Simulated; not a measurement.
Species: Bh I. Configuration: [Rn] 5f14 6d6 7s1 (not the ground configuration). Method: Dirac Kohn-Sham, PBE, spin-unpolarised, spherical densities, finite nucleus; open shells are shared between the two j in proportion to 2j + 1; Fermi nuclear charge, rms radius 5.97 fm (estimated from 0.836 A^(1/3) + 0.57 fm); computed with a radial shooting solver on a logarithmic mesh with Libxc functionals.

Spin-orbit splittings of the eigenvalues, e(l+1/2) - e(l-1/2), with zeta = 2 splitting/(2l+1) and mean radii in bohr:

| shell | occ. | splitting (eV) | zeta (eV) | <r> j=l-1/2 | <r> j=l+1/2 |
|---|---|---|---|---|---|
| 2p | 6 | 8390 | 5594 | 0.03454 | 0.04705 |
| 3p | 6 | 2007 | 1338 | 0.1074 | 0.1297 |
| 3d | 10 | 362.3 | 144.9 | 0.1108 | 0.1171 |
| 4p | 6 | 561.0 | 374.0 | 0.2446 | 0.2859 |
| 4d | 10 | 94.87 | 37.95 | 0.2780 | 0.2894 |
| 4f | 14 | 27.35 | 7.813 | 0.2696 | 0.2749 |
| 5p | 6 | 154.1 | 102.8 | 0.5080 | 0.5919 |
| 5d | 10 | 22.33 | 8.933 | 0.6345 | 0.6613 |
| 5f | 14 | 4.081 | 1.166 | 0.8222 | 0.8446 |
| 6p | 6 | 27.50 | 18.33 | 1.149 | 1.409 |
| 6d | 6 | 1.554 | 0.6218 | 2.147 | 2.388 |

Run time: the run behind this took 0.23 s of wall time on one thread (processor not recorded).
